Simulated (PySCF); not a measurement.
Al2H8N2, neutral, multiplicity 1. Atoms are numbered in the order given.

```xyz
12

Al     0.0000     0.0000    -1.4227
Al     0.0000     0.0000     1.4227
N      0.0000    -1.3629     0.0000
H      0.8169    -1.9749     0.0000
H     -0.8169    -1.9749     0.0000
H     -1.4053     0.0000    -2.1772
H      1.4053     0.0000    -2.1772
N      0.0000     1.3629     0.0000
H      0.8169     1.9749     0.0000
H     -0.8169     1.9749     0.0000
H     -1.4053     0.0000     2.1772
H      1.4053     0.0000     2.1772
```

The structure is a stationary point at PBE0-D3(BJ)/def2-SVP. The isomer is the one that the SMILES or the coordinates give; other isomers of the formula were not compared.

All values below come from PySCF with B3LYP/def2-TZVP.

ESP charges are fitted to the potential on shells at 1.4 to 2.0 van der Waals radii. Atomic charges (e):

```tsv
atom	Löwdin	meta-Löwdin	Mulliken	ESP fit
Al1	-0.03	0.53	0.35	0.54
Al2	-0.03	0.53	0.35	0.54
N3	-0.10	-0.67	-0.55	-0.44
H4	0.19	0.24	0.24	0.22
H5	0.19	0.24	0.24	0.22
H6	-0.12	-0.17	-0.15	-0.27
H7	-0.12	-0.17	-0.15	-0.27
N8	-0.10	-0.67	-0.55	-0.44
H9	0.19	0.24	0.24	0.22
H10	0.19	0.24	0.24	0.22
H11	-0.12	-0.17	-0.15	-0.27
H12	-0.12	-0.17	-0.15	-0.27
```
